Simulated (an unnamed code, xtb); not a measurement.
One start relaxed at several levels (xtb for GFN2-xTB, else the unnamed code in def2-TZVP; correlated levels with the program's default frozen cores; the unnamed code runs restricted): CH4Cl2Si, drawn as C[SiH](Cl)Cl.

```xyz
8

C      0.0845    -0.7679     0.6853
Cl     0.6234     0.0797    -2.3905
Cl    -1.9388     1.4238    -0.5685
Si     0.0194     0.6883    -0.4805
H     -0.2356    -0.4454     1.6973
H      1.1220    -1.1576     0.7319
H     -0.5943    -1.5653     0.3191
H      0.9192     1.7446     0.0058
```
Charge 0, spin multiplicity 1.

MP2 started from a stationary point reached with PBE0/def2-TZVP. Bonds are judged by distance (1.2 times the sum of covalent radii, 1.32 for bridging hydrogen, 1.5 where pieces are held stiffly; atoms across a flat four-ring of two O, N, S or halogen bridges, and doubly bridged s-block atoms, are not joined).

```tsv
level	first stationary point	lowering from it (kcal/mol)	final structure	point group	Cl–Si bonds (Å)	C–Si bonds (Å)	C–H bonds (Å)	lowest mode (cm⁻¹)	rough cost (core-s, shared machine)
GFN2-xTB	minimum	0.0	same bonds	Cs	2.021	1.897	1.086 to 1.088	110	-
PBE	minimum	0.0	same bonds	Cs	2.066	1.860	1.099 to 1.100	155	100
PBE0	minimum	0.0	same bonds	Cs	2.050	1.848	1.092 to 1.093	162	200
MP2	minimum	0.0	same bonds	Cs	?	1.848	?	?	400 (from a pre-relaxed start)
```

### Question
Estimate the withheld MP2 entries.

### Answer

- MP2, Cl–Si bonds (Å): 2.048
- MP2, C–H bonds (Å): 1.091 to 1.092
- MP2, lowest mode (cm⁻¹): 175
